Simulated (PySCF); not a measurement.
Ge(F)(Cl)(NH2)2 (ClFGeH₄N₂), SMILES [NH2][Ge]([NH2])([F])[Cl]. Atoms are numbered in the order given.

```xyz
9

N     -1.5965    -0.9212    -0.5010
Ge    -0.0395    -0.2524     0.1023
N      1.3237    -1.4381    -0.0634
F     -0.1083     0.0571     1.8117
Cl     0.2398     1.7087    -0.7844
H     -1.5729    -1.8834    -0.8315
H     -2.1611    -0.3231    -1.0991
H      2.0602    -1.2926     0.6288
H      1.7450    -1.4724    -0.9921
```
Charge 0, spin multiplicity 1.

Coordinates come from a TPSSh-D3(BJ)/def2-SVP optimisation. Other conformers were not sampled.

All values below come from PBE0/def2-TZVP in PySCF.

ESP charges are fitted to the potential on shells at 1.4 to 2.0 van der Waals radii. Atomic charges (e):

```json
[
 {"atom": "N1", "Mulliken": "-0.62", "Löwdin": "-0.32", "meta-Löwdin": "___", "IAO": "-0.83", "ESP fit": "-0.81"},
 {"atom": "Ge2", "Mulliken": "0.91", "Löwdin": "0.05", "meta-Löwdin": "___", "IAO": "1.39", "ESP fit": "0.75"},
 {"atom": "N3", "Mulliken": "-0.62", "Löwdin": "-0.33", "meta-Löwdin": "___", "IAO": "-0.82", "ESP fit": "-0.81"},
 {"atom": "F4", "Mulliken": "-0.37", "Löwdin": "-0.14", "meta-Löwdin": "-0.51", "IAO": "-0.53", "ESP fit": "-0.28"},
 {"atom": "Cl5", "Mulliken": "-0.32", "Löwdin": "0.09", "meta-Löwdin": "-0.33", "IAO": "-0.34", "ESP fit": "-0.23"},
 {"atom": "H6", "Mulliken": "0.26", "Löwdin": "0.16", "meta-Löwdin": "___", "IAO": "0.28", "ESP fit": "0.36"},
 {"atom": "H7", "Mulliken": "0.26", "Löwdin": "0.16", "meta-Löwdin": "___", "IAO": "0.29", "ESP fit": "0.33"},
 {"atom": "H8", "Mulliken": "0.26", "Löwdin": "0.17", "meta-Löwdin": "___", "IAO": "0.28", "ESP fit": "0.35"},
 {"atom": "H9", "Mulliken": "0.25", "Löwdin": "0.16", "meta-Löwdin": "___", "IAO": "0.28", "ESP fit": "0.32"}
]
```

Question: Some entries are withheld; supply them. (The exact figures need the calculation; the answer reports its results.)

Answer: 
- N1, meta-Löwdin: -0.71
- Ge2, meta-Löwdin: 1.26
- N3, meta-Löwdin: -0.70
- H6, meta-Löwdin: 0.25
- H7, meta-Löwdin: 0.25
- H8, meta-Löwdin: 0.25
- H9, meta-Löwdin: 0.24
